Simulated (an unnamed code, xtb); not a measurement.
## Two structures of CH7Ge2+

Structure X is a singlet given by its coordinates and structure Y is a singlet given by its coordinates. Both are isolated ions in the gas phase, relaxed with PBE0-D3(BJ)/def2-SVP.

X (Å):

```xyz
10

C    -1.7586   -0.4883    0.2778
Ge    0.6655    2.6674   -0.4327
Ge   -0.0257    0.2653    0.5936
H    -0.8231    2.5210   -0.9781
H     0.7598    0.8000   -0.7459
H     1.0401   -0.4411    1.4290
H    -0.0239    1.8217    1.1179
H    -2.3649    0.1848   -0.3421
H    -2.2507   -0.6556    1.2483
H    -1.6326   -1.4580   -0.2277
```

Close contacts (Å): C1–Ge3 1.92, Ge2–Ge3 2.70, C1–H8 1.10, C1–H9 1.10, C1–H10 1.10, Ge2–H4 1.59, Ge2–H5 1.90, Ge2–H7 1.90, Ge3–H5 1.64, Ge3–H6 1.53, Ge3–H7 1.64.

Y (Å):

```xyz
10

C     0.0171    1.0396   -2.9985
Ge    1.1712   -0.0761   -1.8732
Ge    0.3873    1.2981    0.4342
H     0.6654    1.5026   -3.7649
H    -0.6701    0.3571   -3.5312
H    -0.5767    1.8299   -2.5178
H    -0.1630   -0.0047   -0.3112
H    -0.6156    2.4392    0.3097
H     1.5804    1.4945   -0.6117
H     0.9662    0.8950    1.7827
```

Close contacts (Å): C1–Ge2 1.96, Ge2–Ge3 2.80, C1–H4 1.11, C1–H5 1.11, C1–H6 1.10, Ge2–H7 2.06, Ge2–H9 2.06, Ge3–H7 1.60, Ge3–H8 1.52, Ge3–H9 1.60, Ge3–H10 1.52.

**Question.** Which of the two would you expect CCSD(T)/def2-SVP + ΔMP2/def2-TZVPP electronic energies to favour?

**Answer.** Structure X; the calculation gives E(Y) − E(X) = +0.121 eV.

Level by level:

```tsv
level	geometry	E(Y) − E(X) (eV)	departure from the last row (eV)	job, with rough time for the two
PBE0-D3(BJ)/def2-SVP	PBE0-D3(BJ)/def2-SVP	+0.111	−0.010	optimisation, 51 s
HF/def2-SVP	PBE0-D3(BJ)/def2-SVP	+0.043	−0.078	part of the CCSD(T) run
MP2/def2-SVP	PBE0-D3(BJ)/def2-SVP	+0.107	−0.014	part of the CCSD(T) run
CCSD(T)/def2-SVP	PBE0-D3(BJ)/def2-SVP	+0.108	−0.013	single point
CCSD(T)/def2-SVP + ΔMP2/def2-TZVPP	PBE0-D3(BJ)/def2-SVP	+0.121		single point, 43 s
```

The levels shown agree on the order. The largest departure from CCSD(T)/def2-SVP + ΔMP2/def2-TZVPP is that of HF/def2-SVP, 0.078 eV. Levels run at GFN2-xTB geometries aren't shown. The last row adds to CCSD(T) the change of the MP2 difference between the two basis sets, here +0.013 eV.

With harmonic frequencies from PBE0-D3(BJ)/def2-SVP (ideal gas, rigid rotor, one conformer each, 298.15 K, 1 atm): the zero-point term adds −0.020 eV; ΔH is +0.112 and ΔG +0.083 eV.

The correlated steps freeze 19 core orbitals; the filled d shell of Ge is correlated, in a basis made for valence electrons. Codes used: unnamed code; the last row on 2 threads of Arm Neoverse V1 on a shared host.
